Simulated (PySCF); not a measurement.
Telling isomers of C₄H₄F₅N apart by NMR

[PySCF 2.14: shielding tensors at PBE0/pcSseg-1 (GIAO); geometry: GFN2-xTB; rapidly exchanging positions averaged; in vacuum; non-relativistic Hamiltonian; one computed conformer]

Referencing at the same level of theory: $^{1}$H (31.72 ppm) and $^{13}$C (186.93 ppm) vs TMS. Splittings of carbon signals by F and P are missing where no couplings were computed. Where no couplings were computed, multiplicities follow the n + 1 count of equivalent neighbours, and m marks all less simple cases (inequivalent or close neighbours, rings, F or P nearby). Shifts are as computed. Against solution values, carbons near 30 ppm lie about +3 ppm off and those near 130 ppm about +5 ppm (rms about the fit 2.1 ppm; single classes can miss by 10 ppm). Of 1328 compounds with measured shifts, 309 miss one by over three times the rms of a fit or turn the order of signals round; such compounds aren't used in these exercises. Signals without a measured value on file couldn't be tested in this way; 1H shifts scatter by 0.2 ppm about their fit, and single ones miss by 0.5 ppm. OH and NH positions are gas-phase values without hydrogen bonding to other molecules.

(1) Tabulate the signals of `FC(F)(F)C(F)(F)[C@H]1CN1`, `[H]/N=C/CC(F)(F)C(F)(F)F` and their relative energies.

(2) What is the quickest way to tell FC(F)(F)C(F)(F)[C@H]1CN1 from [H]/N=C/CC(F)(F)C(F)(F)F?

## Answers

(1) 
| SMILES | carbon types | δC | δH | E rel. (kcal/mol) |
| --- | --- | --- | --- | --- |
| FC(F)(F)C(F)(F)[C@H]1CN1 | 2×C 1×CH 1×CH2 | 129.1, 121.7, 30.1, 20.7 | 2.32 (m, 1H), 2.19 (m, 1H), 1.76 (m, 1H), 0.67 (br s, 1H) | 12.6 |
| [H]/N=C/CC(F)(F)C(F)(F)F | 2×C 1×CH 1×CH2 | 168.9, 128.6, 123.2, 49.1 | 11.46 (br s, 1H), 8.34 (m, 1H), 3.25 (m, 2H) | 0.0 |

Energies are electronic energies at PBE0/pcSseg-1 on these geometries, without zero-point or thermal terms, each for the one conformer computed, which needn't be the lowest.

(2) Both give the same number of carbon signals, with the same numbers of each carbon type, so the positions decide. The first has an aziridine ring carbon (CH) at 30.1 ppm, the second a C=N carbon (CH) at 168.9 ppm. Their most deshielded carbons lie at 129.1 and 168.9 ppm. In the proton spectra the most deshielded non-exchanging signals are 2.32 (m, 1H) and 8.34 (m, 1H).

Run times: of two timed runs behind this (PBE0/pcSseg-1 NMR shielding; inputs of 14 atoms), the shorter took 27 s of wall time and the longer 34 s, on one thread of Intel Xeon Platinum 8488C (where recorded). Some hosts were shared with other jobs.
